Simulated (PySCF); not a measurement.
A series of related molecules.

All values: PBE0/pcSseg-1 (PySCF) at GFN2-xTB geometries, gas phase, one conformer each.

(1) Rank by the highest Hirshfeld charge on any atom, lowest value first.
A. `C#CCP(CO)C(=O)OC`
B. `P(C=C)(CC#C)C#CC`
C. `C#CCP(C(=O)OC)C(F)(F)F`

(2) Rank by the lowest IAO charge on any atom, lowest value first.
A. `C#CCP(C=C)CC(C)=O`
B. `C(CP(CC#C)C=C)CO`
C. `C#CCP(C=C)c1sccc1`

(3) Rank by dipole moment, highest first.
A. `[CH:1]#[C:2][CH2:3][P:4]([CH:5]=[CH2:6])[CH2:7][CH2:8][PH2:9]` with C2–C3–P4–C5 -54°, C3–P4–C5–C6 138°, C3–P4–C7–C8 69°, P4–C7–C8–P9 177°, C7–C8–P9–H -46° and 46°
B. `[CH:1]#[C:2][CH2:3][P:4]([CH:5]=[CH2:6])[c:7]1[cH:8][cH:9][cH:10][s:11]1` with C2–C3–P4–C5 -53°, C3–P4–C5–C6 -139°, C3–P4–C7–C8 85°
C. `[CH:1]#[C:2][CH2:3][P:4]([CH2:5][OH:6])[C:7](=[O:8])[O:9][CH3:10]` with C2–C3–P4–C5 171°, C3–P4–C5–O6 68°, P4–C5–O6–H 68°, C3–P4–C7–O8 102°, P4–C7–O9–C10 178°
D. `[CH:1]#[C:2][CH2:3][P:4]([CH:5]=[CH2:6])[C:7](=[O:8])[O:9][CH3:10]` with C2–C3–P4–C5 -82°, C3–P4–C5–C6 31°, C3–P4–C7–O8 -28°, P4–C7–O9–C10 176°
E. `[CH:1]#[C:2][CH2:3][P:4]([CH:5]=[CH2:6])[CH2:7][C:8]([CH3:9])=[O:10]` with C2–C3–P4–C5 68°, C3–P4–C5–C6 176°, C3–P4–C7–C8 71°, P4–C7–C8–C9 76°
F. `[CH:1]#[C:2][CH2:3][P:4]([CH:5]=[CH2:6])[CH2:7][CH2:8][CH2:9][OH:10]` with C2–C3–P4–C5 -45°, C3–P4–C5–C6 155°, C3–P4–C7–C8 106°, P4–C7–C8–C9 -56°, C7–C8–C9–O10 -56°

## Answers

(1) A (+0.166 e), B (+0.192 e), C (+0.209 e).

(2) B (-0.552 e), A (-0.483 e), C (-0.452 e).

(3) E (2.68 D), D (2.28 D), F (2.07 D), C (1.64 D), A (1.25 D), B (0.41 D).

All values together:

| SMILES | change | formula | μ (D) | HOMO (eV) | LUMO (eV) | lowest IAO charge (e) | highest IAO charge (e) | lowest Hirshfeld charge (e) | highest Hirshfeld charge (e) |
| --- | --- | --- | --- | --- | --- | --- | --- | --- | --- |
| C#CCP(C=C)C(=O)OC | parent | C7H9O2P | 2.28 | -6.87 | -0.46 | -0.458 (O) | +0.526 (P) | -0.246 (O) | +0.169 (P) |
| C#CCP(CC)C(=O)OC | vinyl replaced by C2H5 | C7H11O2P | 2.33 | -6.95 | -0.32 | -0.459 (O) | +0.480 (P) | -0.245 (O) | +0.157 (C) |
| C#CCP(C#CC)C=C | COOCH3 replaced by propynyl | C8H9P | 2.20 | -6.59 | -0.26 | -0.444 (C) | +0.599 (P) | -0.133 (C) | +0.192 (P) |
| C#CCP(C=C)CCP | COOCH3 replaced by C2H4PH2 | C7H12P2 | 1.25 | -6.61 | -0.28 | -0.453 (C) | +0.514 (P) | -0.119 (C) | +0.163 (P) |
| C#CCP(C=C)CCCO | COOCH3 replaced by C3H6OH | C8H13OP | 2.07 | -6.43 | -0.13 | -0.552 (O) | +0.497 (P) | -0.213 (O) | +0.170 (P) |
| C#CCP(C=C)c1cccs1 | COOCH3 replaced by 2-thienyl | C9H9PS | 0.41 | -6.48 | -0.70 | -0.452 (C) | +0.544 (P) | -0.122 (C) | +0.165 (P) |
| C#CCP(CO)C(=O)OC | vinyl replaced by CH2OH | C6H9O3P | 1.64 | -7.14 | -0.52 | -0.539 (O) | +0.446 (P) | -0.247 (O) | +0.166 (H) |
| C#CCP(C=C)CC(C)=O | COOCH3 replaced by CH2COCH3 | C8H11OP | 2.68 | -6.95 | -0.98 | -0.483 (C) | +0.525 (P) | -0.238 (O) | +0.185 (P) |
| C#CCP(C(=O)OC)C(F)(F)F | vinyl replaced by CF3 | C6H6F3O2P | 1.78 | -7.88 | -0.80 | -0.451 (C) | +0.634 (C) | -0.239 (O) | +0.209 (C) |

Conformers: `[CH:1]#[C:2][CH2:3][P:4]([CH:5]=[CH2:6])[C:7](=[O:8])[O:9][CH3:10]` with C2–C3–P4–C5 -82°, C3–P4–C5–C6 31°, C3–P4–C7–O8 -28°, P4–C7–O9–C10 176°; `[CH:1]#[C:2][CH2:3][P:4]([CH2:5][CH3:6])[C:7](=[O:8])[O:9][CH3:10]` with C2–C3–P4–C5 -52°, C3–P4–C5–C6 -45°, C3–P4–C7–O8 -17°, P4–C7–O9–C10 177°; `[CH:1]#[C:2][CH2:3][P:4]([C:5]#[C:6][CH3:7])[CH:8]=[CH2:9]` with C2–C3–P4–C5 170°, C3–P4–C8–C9 126°; `[CH:1]#[C:2][CH2:3][P:4]([CH:5]=[CH2:6])[CH2:7][CH2:8][PH2:9]` with C2–C3–P4–C5 -54°, C3–P4–C5–C6 138°, C3–P4–C7–C8 69°, P4–C7–C8–P9 177°, C7–C8–P9–H -46° and 46°; `[CH:1]#[C:2][CH2:3][P:4]([CH:5]=[CH2:6])[CH2:7][CH2:8][CH2:9][OH:10]` with C2–C3–P4–C5 -45°, C3–P4–C5–C6 155°, C3–P4–C7–C8 106°, P4–C7–C8–C9 -56°, C7–C8–C9–O10 -56°; `[CH:1]#[C:2][CH2:3][P:4]([CH:5]=[CH2:6])[c:7]1[cH:8][cH:9][cH:10][s:11]1` with C2–C3–P4–C5 -53°, C3–P4–C5–C6 -139°, C3–P4–C7–C8 85°; `[CH:1]#[C:2][CH2:3][P:4]([CH2:5][OH:6])[C:7](=[O:8])[O:9][CH3:10]` with C2–C3–P4–C5 171°, C3–P4–C5–O6 68°, P4–C5–O6–H 68°, C3–P4–C7–O8 102°, P4–C7–O9–C10 178°; `[CH:1]#[C:2][CH2:3][P:4]([CH:5]=[CH2:6])[CH2:7][C:8]([CH3:9])=[O:10]` with C2–C3–P4–C5 68°, C3–P4–C5–C6 176°, C3–P4–C7–C8 71°, P4–C7–C8–C9 76°; `[CH:1]#[C:2][CH2:3][P:4]([C:5](=[O:6])[O:7][CH3:8])[C:9]([F:10])([F:11])[F:12]` with C2–C3–P4–C5 176°, C3–P4–C5–O6 31°, P4–C5–O7–C8 -178°.

Problem. Give the shifts from the parent, `C#CCP(C=C)C(=O)OC`.

Solution. 
```
                SMILES  change in μ (D)  change in HOMO (eV)  change in LUMO (eV)
      C#CCP(CC)C(=O)OC            +0.05                -0.08                +0.14
        C#CCP(C#CC)C=C            -0.08                +0.28                +0.20
         C#CCP(C=C)CCP            -1.03                +0.26                +0.18
        C#CCP(C=C)CCCO            -0.21                +0.44                +0.33
     C#CCP(C=C)c1cccs1            -1.87                +0.39                -0.24
      C#CCP(CO)C(=O)OC            -0.64                -0.27                -0.06
     C#CCP(C=C)CC(C)=O            +0.40                -0.08                -0.52
C#CCP(C(=O)OC)C(F)(F)F            -0.50                -1.01                -0.34
```

Run times: 9 timed runs behind this (PBE0/pcSseg-1 NMR shielding; inputs of 18 to 23 atoms) took 53 s to 2.4 min of wall time each (median 64 s), on one thread of various Arm Neoverse and Intel Xeon processors (where recorded). Some hosts were shared with other jobs, which can slow a run.
